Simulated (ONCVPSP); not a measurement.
Pa (Z = 91): ONCV pseudisation with Wu-Cohen, fully relativistic reference atom.

protactinium, optimised norm-conserving Vanderbilt (ONCV), made with ONCVPSP 4.0.1 (Wu-Cohen, fully relativistic). Core [Xe] 4f14 5d10, reference 5f2 6s2 6p6 6d1 (charge +2). Waves: 6s: rc 1.85 bohr, ncon 5, nbas 8, qcut 5.7 1/bohr, 2 projectors, debl 2.3 Ha; 6p: rc 3.10 bohr, ncon 3, nbas 6, qcut 4.6 1/bohr, 2 projectors, debl 2.7 Ha; 6d: rc 2.85 bohr, ncon 3, nbas 6, qcut 3.7 1/bohr, 3 projectors, debl 2.5 Ha; 5f: rc 1.35 bohr, ncon 4, nbas 7, qcut 9.4 1/bohr, 2 projectors, debl 2 Ha. Local part: polynomial inside 1.30 bohr (lpopt 4, dvloc0 0 Ha). Core correction: Teter function, fcfact 1.75, rcfact 1.7.

Open shells are filled in proportion to 2j + 1.

All-electron outer shells of the reference configuration (Wu-Cohen, scalar-relativistic, ld1.x):

```tsv
shell	level (eV)	outermost node (bohr)	outermost maximum (bohr)
6s	-58.59	0.80	1.39
6p	-35.22	0.91	1.65
5f	-15.08	0.45	1.11
6d	-13.96	1.10	2.34
```

Q: Does this generation succeed?

A: No. ONCVPSP 4.0.1 stopped with "ERROR pspot: first pseudo wave function has node, program will stop": the optimised pseudo-wave of the first projector has a node, so the radial equation cannot be inverted for a potential. It happened in the s channel.

Timing: the ONCVPSP run behind this lasted 0.4 s of wall time on one thread (processor not recorded).
